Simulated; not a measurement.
Relaxation of [TaF5]+ (intended: bonds Ta1–F2, Ta1–F3, Ta1–F4, Ta1–F5, Ta1–F6; positions of Ta1 and F4 exchanged). Method: PBE0/def2-TZVP with def2 ECPs, unrestricted.

Input:
```yaml
crystal:
  periodic: [false, false, false]
  atoms:
    - { symbol: Ta, position_ang: [0.122, 1.6002, 0.8577] }
    - { symbol: F, position_ang: [1.1908, -0.7045, 1.145] }
    - { symbol: F, position_ang: [-1.1908, 0.7045, -1.145] }
    - { symbol: F, position_ang: [0.0, 0.0, 0.0] }
    - { symbol: F, position_ang: [1.1139, -0.3749, -1.3892] }
    - { symbol: F, position_ang: [-1.2359, -1.2253, 0.5315] }
basis:
  gaussian: { orbitals: def2-TZVP }
hamiltonian:
  xc: pbe0
total_charge: 1
magnetization:
  spin_polarized: true
  initial_magnetization: 1
relax:
  f_tol: 0.004
  max_steps: 150
  escape_saddle: false
```

Output:

```
[...]
these checks for a lower state are left out or cut short: starts, cluster_reference, orbital_swaps, neighbouring_geometries, increment
integrals: 0.10 GiB planned
1188 factors; their error is unknown
mean field: 1.23 GiB planned
mean field -15124.84337398 eV, -555.8277420066 hartree, gradient 6.9e-8 eV, S^2 0.751810; 0 other end points of the search recorded, 0 dependent functions left out
the calculation of the forces begins
reference -15124.84340768 eV, -555.8277432451 hartree; 29, 28 occupied and 166, 167 virtual orbitals, 1188 factors
relax step  14: F+E_penalty+E_count = -15124.84337398 eV  Δ(F+E_penalty+E_count) = -1.317e-1 eV  max|allowed force component| = 6.726e-1 eV/Å  Δτ_max = 0.1539 Å  (134 SCF iters, accepted)
these checks for a lower state are left out or cut short: starts, cluster_reference, orbital_swaps, neighbouring_geometries, increment
integrals: 0.10 GiB planned
1188 factors; their error is unknown
mean field: 1.24 GiB planned
mean field evaluation 960: about -15124.8663 eV, gradient 2.4e-1 eV
mean field -15124.93619163 eV, -555.8311529925 hartree, gradient 7.4e-6 eV, S^2 0.751835; 0 other end points of the search recorded, 0 dependent functions left out
the calculation of the forces begins
reference -15124.93622504 eV, -555.8311542202 hartree; 29, 28 occupied and 166, 167 virtual orbitals, 1188 factors
relax step  15: F+E_penalty+E_count = -15124.93619163 eV  Δ(F+E_penalty+E_count) = -9.282e-2 eV  max|allowed force component| = 6.310e-1 eV/Å  Δτ_max = 0.1948 Å  (67 SCF iters, accepted)
these checks for a lower state are left out or cut short: starts, cluster_reference, orbital_swaps, neighbouring_geometries, increment
integrals: 0.10 GiB planned
1188 factors; their error is unknown
mean field: 1.24 GiB planned
mean field -15124.98011847 eV, -555.8327672741 hartree, gradient 6.9e-8 eV, S^2 0.751877; 0 other end points of the search recorded, 0 dependent functions left out
the calculation of the forces begins
reference -15124.98015146 eV, -555.8327684863 hartree; 29, 28 occupied and 166, 167 virtual orbitals, 1188 factors
relax step  16: F+E_penalty+E_count = -15124.98011847 eV  Δ(F+E_penalty+E_count) = -4.393e-2 eV  max|allowed force component| = 6.537e-1 eV/Å  Δτ_max = 0.1992 Å  (115 SCF iters, accepted)
these checks for a lower state are left out or cut short: starts, cluster_reference, orbital_swaps, neighbouring_geometries, increment
integrals: 0.11 GiB planned
1188 factors; their error is unknown
mean field: 1.25 GiB planned
mean field evaluation 992: about -15124.8303 eV, gradient 2.4e1 eV
mean field -15125.03594160 eV, -555.8348187361 hartree, gradient 3.9e-8 eV, S^2 0.751918; 0 other end points of the search recorded, 0 dependent functions left out
the calculation of the forces begins
reference -15125.03597413 eV, -555.8348199318 hartree; 29, 28 occupied and 166, 167 virtual orbitals, 1188 factors
relax step  17: F+E_penalty+E_count = -15125.03594160 eV  Δ(F+E_penalty+E_count) = -5.582e-2 eV  max|allowed force component| = 2.451e-1 eV/Å  Δτ_max = 0.1923 Å  (115 SCF iters, accepted)
these checks for a lower state are left out or cut short: starts, cluster_reference, orbital_swaps, neighbouring_geometries, increment
integrals: 0.11 GiB planned
1188 factors; their error is unknown
mean field: 1.25 GiB planned
mean field evaluation 1024: about -15125.0809 eV, gradient 7.8e-6 eV
mean field -15125.08093809 eV, -555.8364723266 hartree, gradient 8.4e-8 eV, S^2 0.751966; 0 other end points of the search recorded, 0 dependent functions left out
the calculation of the forces begins
reference -15125.08097056 eV, -555.8364735199 hartree; 29, 28 occupied and 166, 167 virtual orbitals, 1188 factors
relax step  18: F+E_penalty+E_count = -15125.08093809 eV  Δ(F+E_penalty+E_count) = -4.500e-2 eV  max|allowed force component| = 1.253e-1 eV/Å  Δτ_max = 0.1902 Å  (111 SCF iters, accepted)
these checks for a lower state are left out or cut short: starts, cluster_reference, orbital_swaps, neighbouring_geometries, increment
integrals: 0.11 GiB planned
1188 factors; their error is unknown
mean field: 1.26 GiB planned
mean field -15125.10835024 eV, -555.8374797048 hartree, gradient 3.6e-9 eV, S^2 0.752024; 0 other end points of the search recorded, 0 dependent functions left out
the calculation of the forces begins
reference -15125.10838300 eV, -555.8374809085 hartree; 29, 28 occupied and 166, 167 virtual orbitals, 1188 factors
relax step  19: F+E_penalty+E_count = -15125.10835024 eV  Δ(F+E_penalty+E_count) = -2.741e-2 eV  max|allowed force component| = 1.873e-1 eV/Å  Δτ_max = 0.1914 Å  (115 SCF iters, accepted)
these checks for a lower state are left out or cut short: starts, cluster_reference, orbital_swaps, neighbouring_geometries, increment
integrals: 0.11 GiB planned
1188 factors; their error is unknown
mean field: 1.27 GiB planned
mean field evaluation 1056: about -15125.1092 eV, gradient 1.4e-5 eV
mean field -15125.10924694 eV, -555.8375126579 hartree, gradient 6.3e-8 eV, S^2 0.752108; 0 other end points of the search recorded, 0 dependent functions left out
the calculation of the forces begins
reference -15125.10927980 eV, -555.8375138654 hartree; 29, 28 occupied and 166, 167 virtual orbitals, 1188 factors
relax step  20: F+E_penalty+E_count = -15125.10924694 eV  Δ(F+E_penalty+E_count) = -8.967e-4 eV  max|allowed force component| = 4.473e-1 eV/Å  Δτ_max = 0.0817 Å  (114 SCF iters, accepted)
these checks for a lower state are left out or cut short: starts, cluster_reference, orbital_swaps, neighbouring_geometries, increment
integrals: 0.11 GiB planned
1188 factors; their error is unknown
mean field: 1.26 GiB planned
mean field -15125.11492469 eV, -555.8377213111 hartree, gradient 4.1e-8 eV, S^2 0.752112; 0 other end points of the search recorded, 0 dependent functions left out
the calculation of the forces begins
reference -15125.11495761 eV, -555.8377225210 hartree; 29, 28 occupied and 166, 167 virtual orbitals, 1188 factors
relax step  21: F+E_penalty+E_count = -15125.11492469 eV  Δ(F+E_penalty+E_count) = -5.678e-3 eV  max|allowed force component| = 4.530e-2 eV/Å  Δτ_max = 0.0299 Å  (110 SCF iters, accepted)
these checks for a lower state are left out or cut short: starts, cluster_reference, orbital_swaps, neighbouring_geometries, increment
integrals: 0.11 GiB planned
1188 factors; their error is unknown
mean field: 1.27 GiB planned
mean field evaluation 1088: about -15125.1151 eV, gradient 1.7e-5 eV
mean field -15125.11514423 eV, -555.8377293793 hartree, gradient 6.3e-8 eV, S^2 0.752098; 0 other end points of the search recorded, 0 dependent functions left out
the calculation of the forces begins
reference -15125.11517712 eV, -555.8377305879 hartree; 29, 28 occupied and 166, 167 virtual orbitals, 1188 factors
relax step  22: F+E_penalty+E_count = -15125.11514423 eV  Δ(F+E_penalty+E_count) = -2.195e-4 eV  max|allowed force component| = 4.381e-2 eV/Å  Δτ_max = 0.0104 Å  (111 SCF iters, accepted)
these checks for a lower state are left out or cut short: starts, cluster_reference, orbital_swaps, neighbouring_geometries, increment
integrals: 0.11 GiB planned
1188 factors; their error is unknown
mean field: 1.27 GiB planned
mean field -15125.11524401 eV, -555.8377330462 hartree, gradient 3.3e-7 eV, S^2 0.752105; 0 other end points of the search recorded, 0 dependent functions left out
the calculation of the forces begins
reference -15125.11527692 eV, -555.8377342556 hartree; 29, 28 occupied and 166, 167 virtual orbitals, 1188 factors
relax step  23: F+E_penalty+E_count = -15125.11524401 eV  Δ(F+E_penalty+E_count) = -9.978e-5 eV  max|allowed force component| = 3.080e-3 eV/Å  Δτ_max = 0.0034 Å  (108 SCF iters, accepted)
integrals: 0.11 GiB planned
1188 factors; their error is unknown
mean field: 1.27 GiB planned
mean field evaluation 1120: about -15125.0511 eV, gradient 2.0e-1 eV
mean field -15125.11524401 eV, -555.8377330462 hartree, gradient 3.3e-7 eV, S^2 0.752105; 5 other end points of the search recorded, 0 dependent functions left out
the calculation of the forces begins
reference -15125.11527692 eV, -555.8377342556 hartree; 29, 28 occupied and 166, 167 virtual orbitals, 1188 factors
Total energy: -15125.11527692 eV, -555.8377342556 hartree
Atom 0 at     0.259856     0.135430    -0.186934 Å, force     0.002639    -0.000548    -0.003080 eV/Å
Atom 1 at     0.938515     0.175078     1.486035 Å, force     0.000088     0.000407     0.000893 eV/Å
Atom 2 at    -1.052065     1.352711    -0.427906 Å, force    -0.000533     0.000773     0.000296 eV/Å
Atom 3 at    -0.145341    -1.526366    -0.788003 Å, force    -0.001681     0.000021     0.001760 eV/Å
Atom 4 at     1.604888     0.687838    -1.245929 Å, force    -0.000547     0.000418     0.000826 eV/Å
Atom 5 at    -1.605852    -0.824692     1.162737 Å, force     0.000034    -0.001071    -0.000695 eV/Å
Dipole moment:    -0.096160    -0.043654     0.073149 e Å
```

Vibrations at the relaxed geometry, end of the output:

```
mean field -15125.11521259 eV, -555.8377318915 hartree, gradient 3.8e-6 eV, S^2 0.752107; 0 other end points of the search recorded, 0 dependent functions left out
the calculation of the forces begins
reference -15125.11524549 eV, -555.8377331005 hartree; 29, 28 occupied and 166, 167 virtual orbitals, 1188 factors
Total energy: -15125.11524435 eV, -555.8377330584 hartree
Atom 0 at     0.259856     0.135430    -0.186934 Å, force     0.000832    -0.001373    -0.001698 eV/Å
Atom 1 at     0.938515     0.175078     1.486035 Å, force     0.000566     0.001022     0.000815 eV/Å
Atom 2 at    -1.052065     1.352711    -0.427906 Å, force    -0.000089     0.001407     0.000184 eV/Å
Atom 3 at    -0.145341    -1.526366    -0.788003 Å, force    -0.001311    -0.000039     0.001337 eV/Å
Atom 4 at     1.604888     0.687838    -1.245929 Å, force    -0.000428     0.000212     0.000570 eV/Å
Atom 5 at    -1.605852    -0.824692     1.162737 Å, force     0.000430    -0.001230    -0.001208 eV/Å
Dipole moment:    -0.096165    -0.043654     0.073154 e Å
Vibrations: 74.18 90.00 148.07 185.81 188.25 210.25 212.46 213.54 771.25 783.47 783.92 802.27 cm⁻¹, zero-point energy 0.276700 eV
```

Outcome: the intended bonds are there by the distance rule, but Ta1–F6 is much longer than the other four, so the structure is best seen as [TaF4]+ with a weakly bound F atom; minimum. Spin–orbit coupling is left out, which matters for heavy atoms. The multiplicity was held at 2; other spin states were not compared, and one may lie lower. <S²> = 0.75. Bonds are judged by distance (1.2 times the sum of covalent radii, 1.32 for bridging hydrogen, 1.5 where pieces are held stiffly; atoms across a flat four-ring of two O, N, S or halogen bridges, and doubly bridged s-block atoms, are not joined).
